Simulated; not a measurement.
Program: an electronic-structure code.

The input (input.yaml):

```yaml
accuracy: low
crystal:
  lattice:
    - [6.472865, 0.0, 0.0]
    - [0.0, 6.472865, 0.0]
    - [0.0, 0.0, 6.472865]
  atoms:
    - { symbol: O, position: [0.29226943, 0.56012073, 0.30514014] }
    - { symbol: H, position: [0.37077011, 0.64530667, 0.20534546] }
    - { symbol: H, position: [0.32796737, 0.41157856, 0.32998887] }
    - { symbol: O, position: [0.08105652, 0.11397685, 0.1194113] }
    - { symbol: H, position: [0.21960206, 0.14310772, 0.03502388] }
    - { symbol: H, position: [0.03142215, -0.02117669, 0.16714535] }
    - { symbol: O, position: [0.73450152, 0.27795734, 0.18805934] }
    - { symbol: H, position: [0.65660228, 0.37439963, 0.09895428] }
    - { symbol: H, position: [0.87246739, 0.24014403, 0.11278359] }
    - { symbol: O, position: [0.86434702, 0.79175693, 0.90761726] }
    - { symbol: H, position: [0.77470713, 0.79006301, 0.80096389] }
    - { symbol: H, position: [0.95469044, 0.9070659, 0.91228556] }
    - { symbol: O, position: [0.38332784, 0.18553316, 0.34213685] }
    - { symbol: H, position: [0.28682345, 0.06940096, 0.29863569] }
    - { symbol: H, position: [0.53810369, 0.15801818, 0.26144631] }
    - { symbol: O, position: [0.79695723, 0.57667888, 0.48995525] }
    - { symbol: H, position: [0.76292516, 0.65788351, 0.36344612] }
    - { symbol: H, position: [0.78525904, 0.43455842, 0.46107973] }
    - { symbol: O, position: [0.33387063, 0.84800107, 0.58924534] }
    - { symbol: H, position: [0.34655029, 0.99070758, 0.52274422] }
    - { symbol: H, position: [0.30832605, 0.74456447, 0.47502294] }
    - { symbol: O, position: [0.13395606, 0.40222778, 0.7390549] }
    - { symbol: H, position: [0.0378612, 0.49382956, 0.70981027] }
    - { symbol: H, position: [0.15976805, 0.30677148, 0.62911965] }
    - { symbol: O, position: [0.45308722, 0.89839858, 1.00573758] }
    - { symbol: H, position: [0.39344, 0.86023614, 0.86527045] }
    - { symbol: H, position: [0.6085435, 0.90803707, 1.02744746] }
    - { symbol: O, position: [0.93858475, 0.01116003, 0.43538883] }
    - { symbol: H, position: [0.98066794, 0.14575047, 0.36822018] }
    - { symbol: H, position: [1.06761495, -0.0547245, 0.47092627] }
    - { symbol: "N", position: [0.59847552, 0.37372034, 0.83273235] }
    - { symbol: H, position: [0.68599202, 0.50010829, 0.7967447] }
    - { symbol: H, position: [0.6489446, 0.25318574, 0.75804805] }
    - { symbol: H, position: [0.47992274, 0.40713597, 0.72700229] }
basis:
  ecutwfc: 500.0
kpoints:
  mp_grid: { grid: [1, 1, 1] }
hamiltonian:
  xc: r2scan
  dispersion: d3bj
scf:
  occupations: { method: fermi_dirac, width: 0.02 }
  lower_state_search: "off"
  max_iter: 5
md:
  timestep: 0.5
  n_steps: 25
  ensemble: nve
  temperature: 1500.0
  initial_velocities: maxwell_boltzmann
  seed: 866915
```

Run as:

```bash
$ dft run input.yaml --threads 1 --pin off --max-ram 3072MiB --backend cpu --events-out ev --progress --plain --runs-dir out
```

Task: Does this input run?

Result: The run did not converge.

```
[...]
Error: did not converge after 5 iterations: dr2 = 3.86e-5 (threshold 3.40e-8), under the density mixer `msr1`, which `scf.mixing.algorithm: auto` chose by the deck's other keys (type `scf.mixing.algorithm: msr1` to keep it); raise `scf.max_iter`, which need not help a stalled SCF, or adjust the mixing (`scf.mixing`) or, under a smearing, its width (`scf.occupations.width`, in either direction: another width is another result); this run sums exchange and correlation on more points than the dense …
```

Time and hardware: the r2SCAN-D3(BJ) dynamics run behind this (34 atoms in its input) lasted 11 s of wall time on one thread of Arm Neoverse V1, with a peak memory of 0.47 GiB. The host was shared with other jobs. The program was a development build.
